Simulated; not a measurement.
Basis-set extrapolation for C$_{4}$H$_{8}$Si, SMILES `C#C[SiH2]CC` (PBE0-D4/def2-TZVP geometry, frozen core). Multiplicity 1, RHF reference.

```csv
,def2-TZVPP,def2-QZVPP
HF,-445.085837,-445.101756
MP2 correlation,-0.778508,-0.828845
CCSD(T) correlation,-0.864456,not run
```

Energies in hartree. Use E(X) = E(∞) + A·exp(−7.88·√X) for Hartree–Fock and E(X) = E(∞) + B·X^(−2.97) for correlation, with X = 3 and 4, and add CCSD(T) minus MP2 of the smaller set to the MP2 limit.

Task: What is the CCSD(T) energy at the basis-set limit?

Result: HF limit: -445.101756 + (-0.015919) × 0.13774 = -445.10395. MP2 limit: -0.828845 + (-0.050337) × 0.74074 = -0.86613. Higher-order term: -0.864456 − (-0.778508) = -0.08595. Total: -446.05603 hartree, 66.4 kcal/mol below CCSD(T)/def2-TZVPP.

Wall-clock times of runs on this molecule (13 atoms): PBE0-D4/def2-TZVPP single point, 3.1 s; CCSD(T)/def2-TZVPP single point, 3.2 min. They ran on 4 threads of Arm Neoverse V2. The hosts were shared, so the times are rough. The program was a development build.
